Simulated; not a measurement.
Results of a calculation; reference values are marked as such.
Tb I, 65 electrons, occupied as [Xe] 4f9 6s2 (the NIST ground configuration). Level of theory: Dirac Kohn-Sham, exchange-only B88, spin-unpolarised, spherical densities, point nucleus; open shells fill j = l - 1/2 first (a radial shooting solver on a logarithmic mesh with Libxc functionals).

Normalised radial functions P(r) = r R(r) (large component), r in bohr:

```
   r/bohr * 4d5/2 (the largest magnitude, 1.39, reaches the edge; | marks zero)
 0.002045                             *
 0.002839                             *
  0.00391                             *
 0.005428                             *
 0.007535                             *
  0.01038                             *
   0.0144                             *
     0.02                             |*
  0.02754                             |*
  0.03823                             |  *
  0.05307                             |    *
  0.07308                             |        *
   0.1014                             |            *
   0.1408                             |               *
   0.1939                             |           *
   0.2692                            *|
   0.3737           *                 |
   0.5147  *                          |
   0.7145      *                      |
   0.9918                *            |
    1.366                         *   |
    1.896                            *|
    2.632                             *
    3.625                             *
    5.032                             *
    6.985                             *
    9.619                             *
    13.35                             *
    18.54                             *
```

4d5/2: eigenvalue -142.92 eV, 1 radial node at r = 0.263 bohr, <r> = 0.629 bohr, 90 % of the charge inside 0.946 bohr.

Timing: the calculation behind this needed 0.28 s of wall time on one thread (processor not recorded).
